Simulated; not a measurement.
W II, configuration [Xe] 4f14 5d4 6s1. All-electron calculation, Dirac Kohn-Sham, PBE, spin-unpolarised, spherical densities, finite nucleus; open shells fill j = l - 1/2 first; Fermi nuclear charge, rms radius 5.3658 fm. Program: a radial shooting solver on a logarithmic mesh with Libxc functionals.

Unscreened Slater integrals over Kohn-Sham orbitals (eV). Large and small components are both included. Empty in this configuration: 5d5/2.

integral           value
F0(5d3/2,5d3/2)   12.773
F2(5d3/2,5d3/2)   6.4499
F0(5d3/2,6s1/2)   9.5365
G2(5d3/2,6s1/2)   2.7443
F0(5d3/2,4f7/2)   16.809
F2(5d3/2,4f7/2)   3.7235
G3(5d3/2,4f7/2)   1.2455
G5(5d3/2,4f7/2)  0.96247
F0(5d3/2,4f5/2)   16.833
F2(5d3/2,4f5/2)   3.6648
G1(5d3/2,4f5/2)   1.4052
G3(5d3/2,4f5/2)   1.2050
F0(5d3/2,5d5/2)   12.531
F2(5d3/2,5d5/2)   6.3151
G2(5d3/2,5d5/2)   6.3089
G4(5d3/2,5d5/2)   4.0993
F0(6s1/2,6s1/2)   8.2392
F0(6s1/2,4f7/2)   10.812
G3(6s1/2,4f7/2)  0.31679
F0(6s1/2,4f5/2)   10.821
G3(6s1/2,4f5/2)  0.31052
F0(6s1/2,5d5/2)   9.4490
G2(6s1/2,5d5/2)   2.9116
F0(4f7/2,4f7/2)   41.026
F2(4f7/2,4f7/2)   19.778
F4(4f7/2,4f7/2)   12.467
F6(4f7/2,4f7/2)   8.9860
F0(4f7/2,4f5/2)   41.341
F2(4f7/2,4f5/2)   19.936
F4(4f7/2,4f5/2)   12.568
G2(4f7/2,4f5/2)   19.859
G4(4f7/2,4f5/2)   12.522
G6(4f7/2,4f5/2)   9.0266
F0(4f7/2,5d5/2)   16.255
F2(4f7/2,5d5/2)   3.4648
F4(4f7/2,5d5/2)   1.5874
G1(4f7/2,5d5/2)   1.3152
G3(4f7/2,5d5/2)   1.1285
G5(4f7/2,5d5/2)  0.87468
F0(4f5/2,4f5/2)   41.663
F2(4f5/2,4f5/2)   20.101
F4(4f5/2,4f5/2)   12.674
F0(4f5/2,5d5/2)   16.277
F2(4f5/2,5d5/2)   3.4090
F4(4f5/2,5d5/2)   1.5506
G1(4f5/2,5d5/2)   1.2562
G3(4f5/2,5d5/2)   1.0891
G5(4f5/2,5d5/2)  0.84654
F0(5d5/2,5d5/2)   12.303
F2(5d5/2,5d5/2)   6.1978
F4(5d5/2,5d5/2)   4.0237

Time and hardware: the calculation behind this took 0.2 s on one thread (processor not recorded).
